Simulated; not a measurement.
Ideal-gas functions of `[NH2][In]([F])[CH]=O` at 298.15 K and 1 bar, from a frequency run at PBE0-D4/def2-TZVP.

Molar mass 178.86 g/mol, point group C1 (symmetry number 1), electronic degeneracy 1, moments of inertia 102.058, 248.865, 350.366 u Å². Harmonic wavenumbers (cm⁻¹, unscaled): 43, 56, 119, 129, 264, 308, 355, 523, 565, 628, 765, 795, 1346, 1544, 1798, 2854, 3574, 3684.

Use S(trans) = R[1.5 ln M + 2.5 ln T − 1.1517]; rotational temperatures θ = 24.2544 K / I; S(rot) = R[ln(√π/σ · √(T³/θAθBθC)) + 1.5]; for each mode x = 1.438777 ν̃/T, S = R[x/(eˣ − 1) − ln(1 − e⁻ˣ)] and H = RT x/(eˣ − 1); 1 cm⁻¹ = 0.0119627 kJ/mol; R = 8.31446 J/(mol·K).

By hand: the entropy, in J/(mol·K).

Translation 173.5. Rotation: θ = 0.2377, 0.0975, 0.0692 K, giving 115.0. Vibration, mode by mode: 21.40, 19.22, 13.04, 12.39, 6.84, 5.74, 4.79, 2.52, 2.15, 1.69, 0.99, 0.88, 0.09, 0.04, 0.01, 0.00, 0.00, 0.00, in all 91.8. Electronic 0.0. Sum 380.3 J/(mol·K).

By hand: H − E and G − E in kJ/mol, counted from the electronic energy.

Zero-point energy ½ × 19350 × 0.0119627 = 115.7; thermal vibration 13.1; translation, rotation and pV give 4 RT = 9.9. H − E = 138.7 kJ/mol, and G − E = 138.7 − 298.15 × 380.3/1000 = 25.3 kJ/mol.

Vibration gives 24 % of the entropy, 66.1 J/(mol·K) of it from the modes under 150 cm⁻¹: soft modes count most, and the harmonic formula is weakest for them. The sum counts one conformer and one mirror image; others add a mixing term.

Wall-clock times of runs on this molecule (8 atoms): PBE0-D4/def2-TZVP relaxation, 51 s; PBE0-D4/def2-TZVP vibrational analysis, 87 s. They ran on 4 threads of AMD EPYC 7B13. The hosts were shared, and the program was a development build.
